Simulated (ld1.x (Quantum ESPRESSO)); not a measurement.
**fluorine (F): PAW pseudisation with PBEsol, non-relativistic reference atom.**

fluorine (F), PAW, made with ld1.x (Quantum ESPRESSO) 7.5 (PBEsol, non-relativistic). Core [He], reference 2s2 2p5. Waves: 2s (bound): rcut 0.55, rcutus 0.65 bohr; 2s channel at 3.05 Ry: rcut 0.55, rcutus 0.65 bohr; 2p (bound): rcut 1.45, rcutus 1.70 bohr; 2p channel at 0.7 Ry: rcut 1.45, rcutus 1.70 bohr; 3d channel at 0.35 Ry: rc 1.40 bohr. Local part: the d channel. Core correction: Bessel-smoothed model core inside 0.45 bohr. Augmentation charge: PSQ, inside the norm-conserving radii.

All-electron outer shells of the reference configuration (PBEsol, non-relativistic, ld1.x):

```csv
shell,level (eV),outermost node (bohr),outermost maximum (bohr)
2s,-29.64,0.24,0.77
2p,-11.06,–,0.71
```

Question: Does the generator finish with these settings?

Answer: Yes, a potential is produced and its reference levels are reproduced.

Question: Estimate the cutoffs (Ry, on a coarse ladder) from which the occupation-weighted sum of valence levels, in a spherical-Bessel basis at the reference potential, stays within 10 and 1 mRy of its value at 400 Ry.

Answer: 80 Ry and 110 Ry.

Question: Does the potential have ghost states?

Answer: No extra level below or beside the all-electron valence levels (s, p, d, f tested).

Question: Is the overlap operator S = 1 + Σ q|β⟩⟨β| positive definite (Bessel basis up to 400 Ry)?

Answer: Yes: its lowest eigenvalue is 0.39 (p channel).

Question: Which valence shell sets the plane-wave cutoff?

Answer: 2s: its level needs 100 Ry to come within 1 mRy, against 25 Ry for 2p.

Question: Tests: 2s2 2p4; 2s2 2p3; 2s2 2p2; 2s2 2p1; 2s2 2p4.5; 2s1 2p6; 2s2 2p5.3. Which has the largest error in its energy relative to the reference configuration, and how large is it?

Answer: 2s2 2p1, with -256 meV (all-electron minus pseudo) on +203.70 eV.

Run time: the calculation behind this took 1.1 s on one thread (processor not recorded).
